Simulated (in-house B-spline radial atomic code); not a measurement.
Excitations of neutral nobelium by several methods

Full response, energies in eV; labels give the largest channel, * marks a mixed state, a dash one above the method's threshold, and an imaginary frequency an unstable closed-shell reference. Computed with an all-electron radial atomic-structure program (B-spline basis): linear response of the closed shell [Rn] 5f14 7s2 with each method's own kernel (bare exchange for TDHF, static screening on G0W0 levels for BSE, the adiabatic kernel for functionals); scalar-relativistic (spin-free one-electron X2C), finite nucleus, no spin-orbit coupling, no double excitations, S, P, D and F terms only; shells from n = 5 respond. Only terms of natural parity with L up to 3 were computed.

Spin-orbit coupling is strong here, so these LS terms don't match observed levels.

```csv
method,7s → 7p 3P,7s → 6d 3D,7s → 7p 1P,α (bohr³)
TDHF,1.659,2.890,3.200,146.8
BSE on G0W0@HF,3.061,4.269,4.236,109.4
LDA VWN5,?,?,?,?
PBE,2.748,3.150,3.558,114.3
PBE0,2.599,3.124,3.509,121.5
B3LYP (VWN-RPA),2.922,3.355,3.625,110.2
CAM-B3LYP,2.891,3.454,3.667,110.4
LC-wPBE,2.346,3.168,3.472,128.9
wB97X,3.449,4.031,3.757,108.2
HSE06,2.619,3.107,3.554,119.5
BHandHLYP,2.765,3.349,3.549,117.7
BLYP,2.992,3.354,3.610,106.4
PBEsol,2.751,3.145,3.600,112.7
BP86,2.805,3.137,3.655,109.6
LDA exchange-only,2.349,3.002,-,115
B97-1,3.091,3.548,3.559,116.2
RPBE,2.587,2.979,3.430,122.1
OLYP,?,?,?,?
```

What does OLYP give?

7s → 7p 3P: 2.532; 7s → 6d 3D: 2.879; 7s → 7p 1P: 3.258; α: 127.3 (eV, bohr³).

What does LDA VWN5 give?

7s → 7p 3P: 3.067; 7s → 6d 3D: 3.443; 7s → 7p 1P: 3.750; α: 103.5 (eV, bohr³).

Time and hardware: 15 timed runs behind this took 4.2 to 49 s of wall time each (median 4.8 s), on one thread of Arm Neoverse N1. The hosts were shared, so the times are rough.
